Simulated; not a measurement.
Q: The mean radii <r> (bohr) of the occupied orbitals of an atom or ion are listed with their occupations. Calculated with a radial shooting solver on a logarithmic mesh with Libxc functionals: Dirac Kohn-Sham, exchange-only PBE, spin-unpolarised, spherical densities, finite nucleus; Fermi nuclear charge, rms radius of each element as measured or else 0.836 A^(1/3) + 0.57 fm.

| orbital | occ. | <r> |
|---|---|---|
| 1s1/2 | 2 | 0.01240 |
| 2s1/2 | 2 | 0.05117 |
| 2p1/2 | 2 | 0.04100 |
| 2p3/2 | 4 | 0.05208 |
| 3s1/2 | 2 | 0.1336 |
| 3p1/2 | 2 | 0.1250 |
| 3p3/2 | 4 | 0.1448 |
| 3d3/2 | 4 | 0.1244 |
| 3d5/2 | 6 | 0.1301 |
| 4s1/2 | 2 | 0.2887 |
| 4p1/2 | 2 | 0.2858 |
| 4p3/2 | 4 | 0.3240 |
| 4d3/2 | 4 | 0.3182 |
| 4d5/2 | 6 | 0.3293 |
| 4f5/2 | 6 | 0.3132 |
| 4f7/2 | 8 | 0.3185 |
| 5s1/2 | 2 | 0.5901 |
| 5p1/2 | 2 | 0.6088 |
| 5p3/2 | 4 | 0.6893 |
| 5d3/2 | 4 | 0.7570 |
| 5d5/2 | 6 | 0.7846 |
| 6s1/2 | 2 | 1.286 |
| 6p1/2 | 2 | 1.418 |
| 6p3/2 | 3 | 1.650 |
| 5f5/2 | 6 | 1.102 |
| 5f7/2 | 3 | 1.132 |
| 7s1/2 | 1 | 2.985 |

Name the element and its charge. Open shells, if any, fill j = l - 1/2 first.

A: Z = 98, californium, charge +3: Cf3+ in [Hg] 5f9 6p5 7s1. The 1s radius gives Z: for a bare nucleus <r> = (2 gamma + 1)/(2Z) with gamma = sqrt(1 - (Z/c)^2), 0.01223 bohr for Z = 98, and screening makes it slightly larger (0.01240 here). The occupations add up to 95, and the charge is Z minus that.

Cost: the calculation behind this took 0.22 s of wall time on one thread of Intel Xeon Platinum 8375C. The host was shared with other jobs, which can slow a run.
